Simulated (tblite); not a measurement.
C3H11B3.
Geometry (GFN2-xTB, Å), atoms numbered from 1 in this order:
```
atom  x, y, z in Å
B1     2.4177   -0.8183   -1.0658
C2     1.4537    0.3934   -1.2612
B3     0.7935    0.6395    0.1667
B4    -0.7619    0.2206    0.4655
C5    -1.9790    1.2344    0.3613
C6    -1.1359   -1.2687    0.8679
H7     2.0563   -1.9064   -1.3053
H8     3.5004   -0.6542   -0.6514
H9     0.7012    0.2139   -2.0270
H10    2.0197    1.2894   -1.5165
H11    1.5081    1.1053    0.9785
H12   -2.9413    0.7518    0.2019
H13   -2.0502    1.7678    1.3102
H14   -1.8502    1.9969   -0.4043
H15   -1.4637   -1.7801   -0.0381
H16   -0.3083   -1.8479    1.2718
H17   -1.9670   -1.3255    1.5686
```

Level: GFN2-xTB in tblite, geometry and Hessian alike; calculated harmonic values, unscaled, isolated species. Errors from tens to a few hundred cm⁻¹ against measured bands are possible. Modes of hydrogen on boron can be 10 to 20 % off. One conformer, not necessarily the lowest.

Harmonic wavenumbers (cm⁻¹): 40.5, 54.5, 65.5, 103.0, 122.1, 156.7, 207.5, 252.9, 299.8, 396.5, 622.3, 672.8, 722.4, 728.9, 806.7, 811.5, 847.8, 862.5, 885.0, 957.1, 984.1, 1022.0, 1045.1, 1080.1, 1123.3, 1158.8, 1207.0, 1372.0, 1381.2, 1475.6, 1484.2, 1486.6, 1499.0, 1503.5, 2572.8, 2623.5, 2651.0, 2976.7, 2991.8, 2994.6, 2999.2, 3015.5, 3021.0, 3026.3, 3028.1.

A = 5508, B = 1865, C = 1535 MHz; mass 80.114 u (most abundant isotopes); point group C1, symmetry number 1.

Problem. What is the zero-point energy?

Solution. Half the sum of the wavenumbers: 29670 cm⁻¹ = 354.93 kJ/mol.

Problem. Give the ideal-gas entropy at 298.15 K and 1 bar in the rigid-rotor, harmonic-oscillator model (classical rotation).

Solution. Translation 163.52, rotation 114.70, vibration 135.00: S = 413.2 J/(mol K).

Problem. And Cp and H(298.15 K) − H(0)?

Solution. Cp = 150.03 J/(mol K), of which vibrations give 116.77 (their classical limit is 45 R = 374.2); H(298.15 K) − H(0) = 29.32 kJ/mol without the zero-point energy, 19.41 from vibrations.

Problem. Which modes carry the vibrational entropy at 298.15 K?

Solution. 40.5 cm⁻¹: 21.90; 54.5 cm⁻¹: 19.44; 65.5 cm⁻¹: 17.93; 103.0 cm⁻¹: 14.21; 122.1 cm⁻¹: 12.83; 156.7 cm⁻¹: 10.83 J/(mol K); the other 39 give 37.86 together.

Problem. Blend soft modes into free rotors: weight 1/[1 + (100 cm⁻¹/ν̃)⁴] for the oscillator and the rest for a rotor with moment μB/(μ + B), μ = h/(8π²ν), B = 10⁻⁴⁴ kg m². What vibrational entropy results?

Solution. 119.13 J/(mol K) in place of 135.00, which changes −T·S at 298.15 K by +4.73 kJ/mol.

Hindered rotation and anharmonicity are outside this model. Other conformers, if any are populated, would add a mixing term that is left out. The structure is chiral; the term R ln 2 for an equal mix with its mirror image is left out.

Hardware: one thread, Arm Neoverse V2 (aarch64), no GPU, on a shared host. Cost: 0.34 s of wall time. This covers the Hessian and the dipole derivatives.
